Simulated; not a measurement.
Species: Rn3+. Configuration: [Hg] 6p2 5f1 (not the ground configuration).

All-electron calculation, scalar-relativistic Kohn-Sham, r2SCAN, spin-polarised, spherical densities, finite nucleus; open shells are filled with parallel spins first (spin-orbit coupling, left out, can overturn this in heavy ions); meta-GGA in the generalised Kohn-Sham scheme; Fermi nuclear charge, rms radius 5.6915 fm. Program: a radial shooting solver on a logarithmic mesh with Libxc functionals.

Energy parts (eV):
part                       energy
total                  -640752.59
kinetic                 734282.52
electron-nucleus      -1604531.99
Hartree                 240900.16
exchange-correlation    -11403.28

Orbitals (lengths in bohr, moments of r in powers of bohr; r(max) is where P^2 peaks):
| orbital | occ. | eigenvalue (eV) | <r^2> | r(max) | <r^4> | <r> |
|---|---|---|---|---|---|---|
| 1s up | 1 | -98701.85 | 0.0003154 | 0.009126 | 2.787e-07 | 0.01504 |
| 1s down | 1 | -98701.76 | 0.0003154 | 0.009126 | 2.787e-07 | 0.01504 |
| 2s up | 1 | -18033.25 | 0.004751 | 0.05340 | 0.00003937 | 0.06324 |
| 2s down | 1 | -18033.25 | 0.004751 | 0.05340 | 0.00003937 | 0.06324 |
| 2p up | 3 | -15298.46 | 0.004120 | 0.04490 | 0.00003380 | 0.05800 |
| 2p down | 3 | -15298.42 | 0.004120 | 0.04490 | 0.00003380 | 0.05800 |
| 3s up | 1 | -4460.123 | 0.03043 | 0.1506 | 0.001397 | 0.1630 |
| 3s down | 1 | -4460.062 | 0.03043 | 0.1506 | 0.001397 | 0.1630 |
| 3p up | 3 | -3683.708 | 0.03193 | 0.1518 | 0.001598 | 0.1659 |
| 3p down | 3 | -3683.636 | 0.03193 | 0.1518 | 0.001598 | 0.1659 |
| 3d up | 5 | -2936.987 | 0.02653 | 0.1240 | 0.001231 | 0.1506 |
| 3d down | 5 | -2936.924 | 0.02653 | 0.1240 | 0.001231 | 0.1506 |
| 4s up | 1 | -1095.578 | 0.1433 | 0.3374 | 0.02948 | 0.3565 |
| 4s down | 1 | -1095.484 | 0.1433 | 0.3374 | 0.02948 | 0.3565 |
| 4p up | 3 | -840.3387 | 0.1650 | 0.3574 | 0.03994 | 0.3812 |
| 4p down | 3 | -840.2491 | 0.1650 | 0.3574 | 0.03993 | 0.3812 |
| 4d up | 5 | -558.1250 | 0.1830 | 0.3620 | 0.05218 | 0.3985 |
| 4d down | 5 | -558.0235 | 0.1830 | 0.3621 | 0.05215 | 0.3985 |
| 4f up | 7 | -251.0960 | 0.1963 | 0.3215 | 0.07202 | 0.4072 |
| 4f down | 7 | -250.9691 | 0.1962 | 0.3215 | 0.07193 | 0.4071 |
| 5s up | 1 | -236.9847 | 0.6647 | 0.7207 | 0.6273 | 0.7709 |
| 5s down | 1 | -236.6627 | 0.6649 | 0.7208 | 0.6273 | 0.7711 |
| 5p up | 3 | -162.5658 | 0.8537 | 0.8005 | 1.062 | 0.8715 |
| 5p down | 3 | -162.2505 | 0.8521 | 0.8007 | 1.054 | 0.8709 |
| 5d up | 5 | -79.1967 | 1.318 | 0.9333 | 2.751 | 1.073 |
| 5d down | 5 | -78.5760 | 1.293 | 0.9323 | 2.612 | 1.064 |
| 5f up | 1 | -15.2514 | 7.096 | 1.807 | 97.71 | 2.417 |
| 5f down | 0 | -11.8243 | 5.523 | 1.610 | 61.95 | 2.134 |
| 6s up | 1 | -53.1323 | 3.565 | 1.630 | 18.11 | 1.789 |
| 6s down | 1 | -50.1911 | 3.455 | 1.606 | 17.12 | 1.759 |
| 6p up | 2 | -36.4644 | 5.149 | 1.944 | 38.14 | 2.148 |
| 6p down | 0 | -32.8091 | 5.020 | 1.922 | 36.40 | 2.120 |

The highest occupied level is 5f up at -15.251 eV. The configuration is held as typed, so some empty levels lie below it. The density falls to 0.001 e/bohr^3 at r = 3.93 bohr. The spin density at the nucleus is -41.03 e/bohr^3 (1s -2.18, 2s 1.00, 3s 0.74, 4s 1.92, 5s 1.98, 6s -44.49). The electron density at the nucleus is 4.092e+06 e/bohr^3 (large components only).

The run behind this took 0.37 s of wall time on one thread (processor not recorded).
